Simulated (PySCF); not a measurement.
C2H10O2Si3.
Numbering: `[CH3:1][C:2](=[O:3])[SiH2:4][O:5][SiH2:6][SiH3:7]` (hydrogens: H8, H9, H10 on C1; H11, H12 on Si4; H13, H14 on Si6; H15, H16, H17 on Si7)

Level of theory: TDDFT wB97X-D/def2-SVPD, vertical, gas phase, core orbitals frozen in the response (PySCF 2.14.0, density-fitted response routines). Geometry: PBE0-D3(BJ)/def2-SVP, one conformer, isolated molecule. Torsions of this conformer, `[CH3:1][C:2](=[O:3])[SiH2:4][O:5][SiH2:6][SiH3:7]`: C1–C2–Si4–O5 180°, C2–Si4–O5–Si6 -2°, Si4–O5–Si6–Si7 -67°.

Lowest singlets, with some entries withheld (?).

| state | λ (nm) | f | main configurations (H = HOMO, L = LUMO) |
| --- | --- | --- | --- |
| S1 | 343.7 | 0.0010 | H→L (88%) |
| S2 | 202.8 | 0.0061 | H→L+1 (83%) |
| S3 | 200.8 | 0.010 | H-1→L (82%) |
| S4 | 191.9 | 0.012 | H-1→L+1 (80%) |
| S5 | 179.6 | 0.0045 | H→L+2 (85%) |
| S6 | ? | 0.0051 | H-2→L (59%), H-6→L (30%) |
| S7 | ? | 0.020 | H-2→L+1 (24%), H→L+3 (23%), H→L+4 (15%) |
| S8 | ? | 0.035 | H→L+5 (21%), H-2→L+1 (19%), H-1→L+5 (18%) |
| S9 | ? | 0.012 | H-6→L (32%), H-3→L (24%), H-5→L (15%) |
| S10 | ? | 0.111 | H-1→L+2 (19%), H-1→L+5 (15%), H-1→L+4 (14%) |

Problem. Supply the missing values.

Solution. 
- S6: λ = 174.6 nm
- S7: λ = 170.2 nm
- S8: λ = 167.5 nm
- S9: λ = 164.4 nm
- S10: λ = 162.2 nm

Problem. What is the mean static polarisability from the same response equations?

Solution. 113.1 au (16.76 Å³), with principal values 100.2, 112.6 and 126.6 au.

Problem. How far apart are S1 and S6, in eV and cm⁻¹?

Solution. 7.099 − 3.607 = 3.492 eV, or about 28170 cm⁻¹.

Problem. What is the vertical ionisation energy by ΔSCF at this level?

Solution. 9.11 eV; −ε(HOMO) is 9.01 eV.

Time and hardware: a run of the TDDFT wB97X-D/def2-SVPD calculation behind this (17 atoms in its input) took 3.4 min on one thread of Arm Neoverse V2, with a peak memory of 1.3 GiB. The host was shared with other jobs.
